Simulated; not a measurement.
Reactions of CH₅NOSi, SMILES `NC(=O)[SiH3]`.

Gas-phase electronic energies from the program, PBE0-D4/def2-TZVP geometries. CCSD(T)/CBS adds triple-zeta CCSD(T) − MP2 to the extrapolated MP2 energy (def2 sets, frozen cores). This one scheme is used for every species. DFT in def2-TZVPP. For Ge, Se outer-core shells are correlated without core-valence functions, which leaves a few kJ/mol of doubt a bond. Scalar relativity is left out up to krypton. Each species was taken in one conformer, which may not be the lowest.

```json
{"reaction": "`NC(=O)[SiH3]` + `[OH][GeH2][SH]` → `[SiH3][O][GeH2][SH]` + `NC=O`", "PBE-D4 (kJ/mol)": "-99", "r2SCAN-D4 (kJ/mol)": "-114"}
{"reaction": "`NC(=O)[SiH3]` + `OC(F)[SiH3]` → `FC([SiH3])O[SiH3]` + `NC=O`", "PBE-D4 (kJ/mol)": "-84", "r2SCAN-D4 (kJ/mol)": "-96"}
{"reaction": "`NC(=O)[SiH3]` + `C#CC=C` → `C#CC(=C)[SiH3]` + `NC=O`", "PBE-D4 (kJ/mol)": "-16", "r2SCAN-D4 (kJ/mol)": "-17"}
{"reaction": "`NC(=O)[SiH3]` + `C=CCOCF` → `FCOC[SiH3]` + `C=CC(N)=O`", "PBE-D4 (kJ/mol)": "-15", "r2SCAN-D4 (kJ/mol)": "-19"}
{"reaction": "`NC(=O)[SiH3]` + H₂S → `O=C([SiH3])S` + NH₃", "PBE-D4 (kJ/mol)": "26", "r2SCAN-D4 (kJ/mol)": "29"}
{"reaction": "`NC(=O)[SiH3]` + `CC(F)CCl` → `NC(=O)[SiH2]Cl` + `CC(C)F`", "PBE-D4 (kJ/mol)": "-164", "r2SCAN-D4 (kJ/mol)": "-171"}
{"reaction": "`NC(=O)[SiH3]` + H₂Se → `O=C([SiH3])[SeH]` + NH₃", "PBE-D4 (kJ/mol)": "28", "r2SCAN-D4 (kJ/mol)": "32"}
```

**Question.** Give the CCSD(T)/CBS values in the same order. (Best estimate.)

**Answer.** Computed: -118, -99, -19, -15, 27, -168, 28 kJ/mol.

Largest T1 diagnostic: 0.017, for `O=C([SiH3])S`.

Wall times of runs on species here (3 to 13 atoms): PBE-D4/def2-TZVPP single point (19 runs), 0.2 to 3.1 s each; r2SCAN-D4/def2-TZVPP single point (19 runs), 0.45 to 6.5 s each; PBE0-D4/def2-TZVP relaxation (19 runs), 0.6 to 64 s each; PBE0-D4/def2-TZVP vibrational analysis (11 runs), 2.9 s to 2.2 min each. They ran on 2 to 4 threads of various AMD EPYC, Arm Neoverse and Intel Xeon processors (where recorded). Some hosts were shared, so the times are rough. The program was a development build.
